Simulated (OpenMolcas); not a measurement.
Pa4+ among 6 point charges of -1.5 e arranged as an octahedron (Oh).

- Program: OpenMolcas
- Method: SS-CASPT2, IPEA 0.25 Eh, imaginary shift 0.1 Eh (closed shells correlated: 6s 6p)
- Basis: ANO-RCC-VTZP [9s8p6d4f2g1h]
- Scalar Hamiltonian: DKH2, point nucleus
- Active space: 1 electron in 7 orbitals (5f)
- State averaging: 2S+1 = 2 odd, 7 roots
- Spin-orbit coupling: state interaction with AMFI integrals over the reference wave functions

All point charges move together. At R = 2.23 Å the width of the lowest J multiplet is 1975 cm-1, and at R = 2.47 Å it is 1211 cm-1.

**Question.** A third run gives 878 cm-1. What distance was it run at?

**Answer.** With a power law R^-n the two known points give n = -ln(1211 / 1975) / ln(2.47 / 2.23) = 4.79. Then R = 2.23 × (1975 / 878)^(1/4.79) = 2.641 Å. The run was at 2.59 Å, so the estimate is off by +0.051 Å.

Roots that are degenerate in the reference are averaged as groups; the widest CASPT2 spread within a group is 260 cm-1 (the 3-fold group of multiplicity 2 near 2310 cm-1 above the lowest state of its run, R = 2.47). Shifts and gaps below about the spread of the groups concerned are not significant. Point charges carry no covalency, so the field is a model and not that of real ligands. No measured value stands beside these numbers.

Timing: 3 timed runs behind this needed 3.8 to 7.5 s of wall time each, on one thread of Intel Xeon Platinum 8488C (Sapphire Rapids), where recorded. Launch command: `OMP_NUM_THREADS=1 MOLCAS_MEM=2252 MOLCAS_PROJECT=a pymolcas a.inp > a.log`. Some hosts were shared with other jobs, which can slow a run.
